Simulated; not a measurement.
Isolated molecules relaxed with PBE0-D4/def2-TZVP; ΔE leaves out vibrations. CCSD(T)/CBS adds triple-zeta CCSD(T) − MP2 to the extrapolated MP2 energy (def2 sets, frozen cores). This one scheme is used for every species. DFT in def2-TZVPP. B3LYP here is the variant with VWN-RPA as its local correlation; programs differ in this. HSE06 is defined as in plane-wave codes. No spin–orbit coupling; open shells (•) take unrestricted orbitals. One conformer a species, not always the lowest.

Consider the homolysis of the C–O bond: `COB(F)F` → `[CH3]`• + `[O]B(F)F`•.

| level | ΔE (kJ/mol) |
| --- | --- |
| PBE0-D4 | 412.4 |
| CAM-B3LYP-D4 | 414.5 |
| B2PLYP | 410.1 |
| PBE0 | 408.2 |
| B3LYP | 396.2 |
| HSE06 | 409.0 |
| CCSD(T)/def2-SVP | 407.6 |
| CCSD/CBS(def2) | 415.6 |

What does CCSD(T)/CBS give? (Estimate.)

The program gave: +428.1 kJ/mol. The listed levels differ from it by -15.7, -13.6, -18.0, -19.9, -31.9, -19.1, -20.5, -12.5 kJ/mol.

Largest T1 diagnostic among the species: 0.014.

From r2SCAN to r2SCAN0 (25 % exact exchange), in def2-TZVPP and without D4, ΔE moves by −5.8 kJ/mol: exact exchange takes away binding that semilocal exchange gives to molecules. At CCSD(T), def2-SVP lies −20.4 kJ/mol from the extrapolated value and def2-TZVPP −13.9 kJ/mol: correlation converges slowly with the basis, and small sets miss more of it in the bonded molecule than in its fragments.

CCSD(T)/CBS has its own doubt, a few kJ/mol and more with outer-core shells, so smaller differences from it don't rank the levels.

Wall-clock times of runs on species here (4 to 8 atoms): B3LYP-D4/def2-TZVPP single point (3 runs), 0.45 to 3.4 s each; PBE0-D4/def2-TZVP vibrational analysis (3 runs), 3.1 s to 1.9 min each. They ran on 2 threads of AMD EPYC 7R13 (where recorded). Some hosts were shared, and the program was a development build.
